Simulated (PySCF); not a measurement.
Intended: H2BO2, charge +1, singlet, geometry from GFN2-xTB (a state made from the parent by changing its charge), CASSCF(2,4)/6-31G run with PySCF.

Here is a job for PySCF.
```python
from pyscf import gto, scf, mcscf
import numpy

mol = gto.M(
    atom='''
O     1.14716344    0.08937725   -0.41531717
B    -0.00000000    0.00000000    0.00000000
O    -1.14716344   -0.08937725    0.41531717
H     2.03631676    0.17672398   -0.75393105
H    -2.03631676   -0.17672398    0.75393105
''',
    basis='6-31g',
    charge=1,
    verbose=3,
)

mf = scf.RHF(mol)
mf.kernel()
mc = mcscf.CASSCF(mf, 32, 2)
mc.fix_spin_(ss=0.0)
mc.kernel()
occ = numpy.linalg.eigvalsh(mc.fcisolver.make_rdm1(mc.ci, mc.ncas, mc.nelecas))[::-1]
ss = mc.fcisolver.spin_square(mc.ci, mc.ncas, mc.nelecas)[0]
print('natural occupations', occ.round(4), ' <S^2>', round(ss, 4))
```

What the program printed (banner, timings and long lists left out):

```
converged SCF energy = -175.313767198254
Traceback (most recent call last):
  File "input.py", line 21, in <module>
  File "site-packages/pyscf/mcscf/mc1step.py", line 870, in kernel
  File "site-packages/pyscf/mcscf/casci.py", line 878, in check_sanity
AssertionError
```

Q: What went wrong, and how is it mended?

A: The active space reaches past the basis. The run stops with an error: `AssertionError`. Mend: 4 orbitals.
```diff
 mf.kernel()
-mc = mcscf.CASSCF(mf, 32, 2)
+mc = mcscf.CASSCF(mf, 4, 2)
 mc.fix_spin_(ss=0.0)
```
The mended run converges to -175.32121 Eh.
